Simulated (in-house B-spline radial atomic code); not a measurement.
Ionisation energies along the 45-electron series, configuration 1s2 2s2 2p6 3s2 3p6 3d10 4s2 4p6 4d3/2(4) 4d5/2(5), as differences of self-consistent energies. Dirac energy differences include first-order Breit, QED and recoil terms. NIST's values go from ground level to ground level; the uncertainty of those that are theory runs from under 0.1 % in few-electron ions to several per cent in heavy many-electron ones. Computed with a radial B-spline atomic code at the basis-set limit: Dirac-Hartree-Fock, jj configuration that fills j = l - 1/2 first, finite nuclei.

A number in brackets counts the electrons of a j subshell.

```
  ion     configuration after  ionisation energy (eV)  IE/(q+1)² (eV)  -ε less Coulomb ΔSCF (eV)  Breit and QED recoil part (eV)  tabulated value (eV)    tabulated kind  computed minus tabulated (eV)
Fr42+  [Kr] 4d3/2(4) 4d5/2(4)                  2184.1          1.1812                     1.5608                         -1.1913                  2182  tabulated theory                              2
Ra43+  [Kr] 4d3/2(4) 4d5/2(4)                  2273.6          1.1744                     1.5625                         -1.2695                  2271  tabulated theory                              3
Ac44+  [Kr] 4d3/2(4) 4d5/2(4)                  2364.8          1.1678                     1.5642                         -1.3509                  2362  tabulated theory                              3
Th45+  [Kr] 4d3/2(4) 4d5/2(4)                  2457.8          1.1615                     1.5659                         -1.4354                  2455  tabulated theory                              3
Pa46+  [Kr] 4d3/2(4) 4d5/2(4)                  2552.5          1.1555                     1.5675                         -1.5232                  2550  tabulated theory                              3
 U47+  [Kr] 4d3/2(4) 4d5/2(4)                  2649.0          1.1497                     1.5691                         -1.6143                  2646  tabulated theory                              3
Np48+  [Kr] 4d3/2(4) 4d5/2(4)                  2747.1          1.1442                     1.5706                         -1.7088                  2745  tabulated theory                              2
Pu49+  [Kr] 4d3/2(4) 4d5/2(4)                  2847.1          1.1388                     1.5721                         -1.8068                  2844  tabulated theory                              3
Am50+  [Kr] 4d3/2(4) 4d5/2(4)                  2948.7          1.1337                     1.5736                         -1.9082                  2946  tabulated theory                              3
Cm51+  [Kr] 4d3/2(4) 4d5/2(4)                  3052.1          1.1287                      1.575                         -2.0132                  3050  tabulated theory                              2
```

Cost: 20 timed runs behind this needed 0.37 to 0.6 s of wall time each (median 0.56 s), on one thread (processor not recorded).
